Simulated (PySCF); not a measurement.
The PySCF input:
```python
from pyscf import gto, scf, dft

mol = gto.Mole()
mol.atom = '''
    C     0.050778    0.585589    0.011343
    O     0.065822   -0.594113   -0.013409
    H    -0.831242    1.239366    0.039217
'''
mol.basis = '6-31g'
mol.charge = 0
mol.spin = 1
mol.verbose = 4
mol.build()

mf = dft.UKS(mol)
mf.xc = 'm06'
mf.kernel()
```

Problem. What does this run give for the dipole moment, <S^2>, Mulliken (on the basis functions themselves) charges in atom order, nuclear repulsion energy?

Solution. 
The dipole moment is 2.00 D and the <S^2> is 0.752. The Mulliken (on the basis functions themselves) charges in atom order comes out as C1 0.14, O2 -0.31, H3 0.17 and the nuclear repulsion energy is 26.4891 Eh.

These values belong to the state on which the SCF converged, which isn't shown to be the lowest.
